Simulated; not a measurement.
Results of a calculation; reference values are marked as such.
All-electron atom: I II in [Kr] 4d9 5s2 5p5 (not the ground configuration).

Level of theory: scalar-relativistic Kohn-Sham, exchange-only LDA, spin-polarised, spherical densities, point nucleus; open shells are filled with parallel spins first (spin-orbit coupling, left out, can overturn this in heavy ions) (a radial shooting solver on a logarithmic mesh with Libxc functionals).

Energy parts (eV):
| part | energy |
|---|---|
| total | -193294.934 |
| kinetic | 202957.302 |
| electron-nucleus | -467242.447 |
| Hartree | 75598.126 |
| exchange | -4607.914 |

Orbitals (lengths in bohr, moments of r in powers of bohr; r(max) is where P^2 peaks):
| orbital | occ. | eigenvalue (eV) | <r^4> | r(max) |
|---|---|---|---|---|
| 1s up | 1 | -32964.65 | 2.650e-06 | 0.01756 |
| 1s down | 1 | -32964.60 | 2.650e-06 | 0.01756 |
| 2s up | 1 | -5109.230 | 0.0004515 | 0.09922 |
| 2s down | 1 | -5108.850 | 0.0004515 | 0.09922 |
| 2p up | 3 | -4589.991 | 0.0003260 | 0.07950 |
| 2p down | 3 | -4589.669 | 0.0003260 | 0.07950 |
| 3s up | 1 | -1044.459 | 0.01944 | 0.2860 |
| 3s down | 1 | -1044.168 | 0.01943 | 0.2860 |
| 3p up | 3 | -876.2268 | 0.02039 | 0.2796 |
| 3p down | 3 | -875.9141 | 0.02037 | 0.2796 |
| 3d up | 5 | -623.6749 | 0.01777 | 0.2315 |
| 3d down | 5 | -623.2860 | 0.01775 | 0.2315 |
| 4s up | 1 | -196.5106 | 0.5525 | 0.6790 |
| 4s down | 1 | -195.2808 | 0.5523 | 0.6788 |
| 4p up | 3 | -143.3641 | 0.7542 | 0.7126 |
| 4p down | 3 | -142.1293 | 0.7543 | 0.7124 |
| 4d up | 5 | -65.5811 | 1.539 | 0.7720 |
| 4d down | 4 | -64.3506 | 1.542 | 0.7719 |
| 5s up | 1 | -27.7704 | 22.86 | 1.644 |
| 5s down | 1 | -26.7018 | 23.42 | 1.646 |
| 5p up | 3 | -16.0952 | 50.73 | 1.906 |
| 5p down | 2 | -15.1379 | 53.95 | 1.914 |
| 6s up | 0 | -4.9001 | 1232 | 4.409 |
| 6s down | 0 | -4.6707 | 1385 | 4.517 |
| 5d up | 0 | -3.7124 | 730.1 | 3.116 |
| 5d down | 0 | -3.2823 | 1023 | 3.301 |
| 6p up | 0 | -2.9476 | 4055 | 5.753 |
| 6p down | 0 | -2.8365 | 4601 | 5.943 |
| 4f up | 0 | -0.8820 | 147800 | 14.75 |
| 4f down | 0 | -0.8786 | 152300 | 14.89 |

The highest occupied level is 5p down at -15.138 eV. Summed over all electrons, <r^2> = 52.47 bohr^2, which gives a Langevin (diamagnetic) susceptibility term of -41.6 x 10^-6 cm^3/mol.

Cost: the run behind this took 0.27 s of wall time on one thread (processor not recorded).
